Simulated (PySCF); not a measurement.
Isomers of C9H14, from PBE0-D3(BJ)/def2-SVP geometry optimisation, gas phase (PySCF 2.14.0). One conformer each, no zero-point energy, no frequencies.

Problem. Which is lowest in electronic energy at this level?
A. `[CH2:1]=[CH:2][C:3](=[CH2:4])[CH:5]1[CH2:6][CH2:7][CH2:8][CH2:9]1` with C1–C2–C3–C4 -175°, C2–C3–C5–C6 73°, C3–C5–C6–C7 163°, C5–C6–C7–C8 -13°, C6–C7–C8–C9 -14°, C7–C8–C9–C5 36°: A = 2760, B = 1140, C = 910.3 MHz, dipole 0.33 D
B. `[CH3:1][CH2:2][CH2:3][C@H:4]1[CH:5]=[CH:6][C:7]([CH3:8])=[CH:9]1` with C1–C2–C3–C4 -179°, C2–C3–C4–C5 177°: A = 3640, B = 810.2, C = 706.7 MHz, dipole 0.20 D
C. `[CH2:1]=[CH:2][C@@H:3]1[C@H:4]2[CH2:5][CH2:6][CH2:7][CH2:8][C@@H:9]12` with C1–C2–C3–C4 36°, C2–C3–C4–C5 140°, C3–C4–C5–C6 54°, C4–C5–C6–C7 49°, C5–C6–C7–C8 -65°: A = 3520, B = 1081, C = 945.7 MHz, dipole 0.80 D

Solution. B. That is `CCC[C@H]1C=CC(C)=C1`, 7.0 kcal/mol below the next.

```json
{"SMILES": "CCC[C@H]1C=CC(C)=C1", "mapped SMILES": "[CH3:1][CH2:2][CH2:3][C@H:4]1[CH:5]=[CH:6][C:7]([CH3:8])=[CH:9]1", "E (Eh)": "-350.70209", "relative (kcal/mol)": "0.0", "relative (kJ/mol)": "0.0", "dipole (D)": "0.20"}
{"SMILES": "C=C[C@@H]1[C@H]2CCCC[C@@H]12", "mapped SMILES": "[CH2:1]=[CH:2][C@@H:3]1[C@H:4]2[CH2:5][CH2:6][CH2:7][CH2:8][C@@H:9]12", "E (Eh)": "-350.69092", "relative (kcal/mol)": "7.0", "relative (kJ/mol)": "29.3", "dipole (D)": "0.80"}
{"SMILES": "C=CC(=C)C1CCCC1", "mapped SMILES": "[CH2:1]=[CH:2][C:3](=[CH2:4])[CH:5]1[CH2:6][CH2:7][CH2:8][CH2:9]1", "E (Eh)": "-350.68933", "relative (kcal/mol)": "8.0", "relative (kJ/mol)": "33.5", "dipole (D)": "0.33"}
```

Cost: 3 timed runs behind this (PBE0-D3(BJ)/def2-SVP geometry optimisation; inputs of 23 atoms) took 98 s to 2.3 min of wall time each, on one thread of Arm Neoverse V1 (where recorded). Some hosts were shared, so the times are rough.
